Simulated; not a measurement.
Species: Md+. Configuration: [Rn] 5f13 7s1.

All-electron calculation, Dirac Kohn-Sham, HCTH/407, spin-unpolarised, spherical densities, finite nucleus; open shells fill j = l - 1/2 first; Fermi nuclear charge, rms radius 5.89 fm (estimated from 0.836 A^(1/3) + 0.57 fm). Program: a radial shooting solver on a logarithmic mesh with Libxc functionals.

Energy parts (eV):
| part | energy |
|---|---|
| total | -974933.90 |
| kinetic | 1263452.63 |
| electron-nucleus | -2581047.32 |
| Hartree | 358705.16 |
| exchange-correlation | -16044.38 |

Orbitals (lengths in bohr, moments of r in powers of bohr):
orbital,occ.,eigenvalue (eV),<1/r>,<r>,<r^2>
1s1/2,2,-145735.6,146.3,0.01182,0.0001991
2s1/2,2,-28257.44,37.88,0.04866,0.002883
2p1/2,2,-27390.97,37.98,0.03877,0.001934
2p3/2,4,-21234.42,25.42,0.05030,0.003087
3s1/2,2,-7345.226,13.61,0.1274,0.01874
3p1/2,2,-6937.074,13.55,0.1188,0.01662
3p3/2,4,-5483.574,10.21,0.1394,0.02263
3d3/2,4,-4839.600,10.12,0.1195,0.01676
3d5/2,6,-4562.050,9.514,0.1254,0.01833
4s1/2,2,-1972.495,5.843,0.2745,0.08524
4p1/2,2,-1780.840,5.743,0.2710,0.08383
4p3/2,4,-1383.899,4.596,0.3101,0.1093
4d3/2,4,-1080.922,4.427,0.3034,0.1060
4d5/2,6,-1010.730,4.214,0.3145,0.1137
4f5/2,6,-610.8074,3.980,0.2965,0.1021
4f7/2,8,-591.1557,3.900,0.3018,0.1056
5s1/2,2,-459.2016,2.660,0.5563,0.3463
5p1/2,2,-379.1398,2.550,0.5718,0.3676
5p3/2,4,-275.2401,2.108,0.6540,0.4804
5d3/2,4,-157.9152,1.889,0.7129,0.5775
5d5/2,6,-142.5833,1.802,0.7409,0.6239
6s1/2,2,-68.7337,1.099,1.230,1.694
6p1/2,2,-44.8254,0.9744,1.370,2.116
6p3/2,4,-29.1042,0.7780,1.658,3.112
5f5/2,6,-14.0020,1.276,1.055,1.377
5f7/2,7,-11.8214,1.231,1.099,1.509
7s1/2,1,-9.6296,0.3551,3.530,14.07

The highest occupied level is 7s1/2 at -9.630 eV. The electron density at the nucleus is 1.327e+07 e/bohr^3.

Cost: the run behind this took 0.21 s of wall time on one thread (processor not recorded).
